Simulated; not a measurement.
Computed with frozen-core CCSD(T)/def2-SVPD // B3LYP-D3(BJ)/def2-SVP run with an electronic-structure code. The restricted HF reference is unstable towards unrestricted orbitals.

Input:
```yaml
crystal:
  periodic: [false, false, false]
  atoms:
    - { symbol: B, position_ang: [-0.000149, 0.000056, 0.000026] }
    - { symbol: Al, position_ang: [-1.215123, 1.954005, 1.100069] }
    - { symbol: Al, position_ang: [0.799565, 2.339401, -0.62715] }
    - { symbol: Al, position_ang: [-0.800153, -2.338944, 0.626669] }
    - { symbol: Al, position_ang: [1.544914, -1.370965, 1.496814] }
    - { symbol: Al, position_ang: [-1.544629, 1.370527, -1.496743] }
    - { symbol: Al, position_ang: [1.28792, 1.282615, 1.789058] }
    - { symbol: Al, position_ang: [-0.754714, -0.339072, 2.412271] }
    - { symbol: Al, position_ang: [1.215492, -1.954104, -1.099686] }
    - { symbol: Al, position_ang: [-1.28788, -1.282591, -1.789119] }
    - { symbol: Al, position_ang: [0.755137, 0.338566, -2.412449] }
    - { symbol: Al, position_ang: [2.505465, 0.284807, -0.381577] }
    - { symbol: Al, position_ang: [-2.505544, -0.284101, 0.381817] }
basis:
  gaussian: { orbitals: def2-SVPD }
correlation:
  method: ccsd_t
total_charge: -1
```

Output:

```
Functional definition: HF
2743 factors; integrals over basis functions are off by at most 2.0e-4 eV
mean field evaluation 1: about -79638.1540 eV, gradient 1.7e1 eV
mean field evaluation 2: about -79638.5411 eV, gradient 1.7e1 eV
mean field evaluation 4: about -79640.2295 eV, gradient 8.1e0 eV
mean field evaluation 8: about -79640.5113 eV, gradient 1.5e-1 eV
mean field evaluation 16: about -79639.4082 eV, gradient 1.2e1 eV
mean field -79640.51158172 eV, -2926.7348183505 hartree, gradient 2.1e-6 eV, S^2 0.000000; 0 other end points of the search recorded, 0 dependent functions left out; unrestricted orbitals would lower it
61 core orbitals not correlated
reference -79640.51158172 eV, -2926.7348183505 hartree; 20, 20 occupied and 227, 227 virtual orbitals, 2743 factors
second order -33.96970141 eV of doubles, -0.00000000 eV of singles
cycle   1  -23.54017002 eV  change     1.0e1 eV  update   6.8e-1
cycle   2  -28.52000822 eV  change    -5.0e0 eV  update   5.1e-1
cycle   3  -28.78445708 eV  change   -2.6e-1 eV  update   4.5e-2
cycle   4  -28.77032952 eV  change    1.4e-2 eV  update   1.7e-2
cycle   5  -28.80121568 eV  change   -3.1e-2 eV  update   7.6e-3
cycle   6  -28.81160969 eV  change   -1.0e-2 eV  update   2.9e-3
cycle   7  -28.80486493 eV  change    6.7e-3 eV  update   1.4e-3
cycle   8  -28.80345451 eV  change    1.4e-3 eV  update   3.8e-4
cycle   9  -28.80452132 eV  change   -1.1e-3 eV  update   1.8e-4
cycle  10  -28.80466727 eV  change   -1.5e-4 eV  update   5.2e-5
cycle  11  -28.80460671 eV  change    6.1e-5 eV  update   1.7e-5
cycle  12  -28.80462955 eV  change   -2.3e-5 eV  update   7.5e-6
perturbative correction -4.03137710 eV, -0.1481503759 hartree
Total energy: -79673.34758837 eV, -2927.9415193380 hartree
```

Cost: very roughly 6 core-minutes.
